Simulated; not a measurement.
Species: Ac XXIV. Configuration: [Kr] 4d10 4f14 5s2 5p4.

All-electron calculation, non-relativistic Kohn-Sham, TPSS, spin-polarised, spherical densities, point nucleus; open shells are filled with parallel spins first (spin-orbit coupling, left out, can overturn this in heavy ions); meta-GGA in the generalised Kohn-Sham scheme; relativity is left out, which matters for an element this heavy. Program: a radial shooting solver on a logarithmic mesh with Libxc functionals.

Energy parts (eV):
| part | energy |
|---|---|
| total | -640127.44 |
| kinetic | 640018.39 |
| electron-nucleus | -1482675.20 |
| Hartree | 213172.92 |
| exchange-correlation | -10643.56 |

Orbitals (lengths in bohr, moments of r in powers of bohr; <r^-3> diverges for s and p1/2; r(max) is where P^2 peaks; r(90%) holds 90 % of the orbital's charge):
| orbital | occ. | eigenvalue (eV) | r(90%) | <r^-3> | r(max) |
|---|---|---|---|---|---|
| 1s up | 1 | -94354.33 | 0.0302 | - | 0.01128 |
| 1s down | 1 | -94353.81 | 0.0302 | - | 0.01128 |
| 2s up | 1 | -16688.42 | 0.109 | - | 0.06108 |
| 2s down | 1 | -16688.22 | 0.109 | - | 0.06108 |
| 2p up | 3 | -16140.84 | 0.0968 | 25360 | 0.04731 |
| 2p down | 3 | -16140.43 | 0.0968 | 25360 | 0.04731 |
| 3s up | 1 | -4548.458 | 0.259 | - | 0.1654 |
| 3s down | 1 | -4548.190 | 0.259 | - | 0.1654 |
| 3p up | 3 | -4283.578 | 0.251 | 5704 | 0.1551 |
| 3p down | 3 | -4283.205 | 0.251 | 5703 | 0.1551 |
| 3d up | 5 | -3791.349 | 0.225 | 1034 | 0.1211 |
| 3d down | 5 | -3790.962 | 0.225 | 1034 | 0.1211 |
| 4s up | 1 | -1508.000 | 0.540 | - | 0.3614 |
| 4s down | 1 | -1507.470 | 0.540 | - | 0.3615 |
| 4p up | 3 | -1386.866 | 0.545 | 1462 | 0.3584 |
| 4p down | 3 | -1386.254 | 0.545 | 1462 | 0.3585 |
| 4d up | 5 | -1162.418 | 0.554 | 242.7 | 0.3463 |
| 4d down | 5 | -1161.714 | 0.554 | 242.9 | 0.3464 |
| 4f up | 7 | -853.8480 | 0.560 | 61.58 | 0.2957 |
| 4f down | 7 | -853.0574 | 0.559 | 61.69 | 0.2956 |
| 5s up | 1 | -682.3153 | 1.03 | - | 0.7247 |
| 5s down | 1 | -677.4583 | 1.03 | - | 0.7240 |
| 5p up | 3 | -632.1912 | 1.06 | 422.7 | 0.7417 |
| 5p down | 1 | -627.3967 | 1.06 | 424.0 | 0.7413 |

The highest occupied level is 5p down at -627.40 eV. The density falls to 0.001 e/bohr^3 at r = 1.66 bohr. The spin density at the nucleus is -1.171 e/bohr^3 (1s -0.618, 2s 0.333, 3s 0.616, 4s 0.632, 5s -2.134). For comparison, the ionisation energy in NIST's Atomic Spectra Database is 670 eV (theoretical). In exact Kohn-Sham theory the highest level is minus the ionisation energy, but local and semilocal functionals leave it too shallow, through self-interaction and a potential that decays too fast; potentials with the right tail come closer. Spin moment in Bohr magnetons: 2. Virial ratio -V/T = 2.00017. Summed over all electrons, <r^2> = 9.403 bohr^2, which gives a Langevin (diamagnetic) susceptibility term of -7.45 x 10^-6 cm^3/mol. The electron density at the nucleus is 5.085e+05 e/bohr^3.

Run time: the run behind this took 0.23 s (wall time) on one thread (processor not recorded).
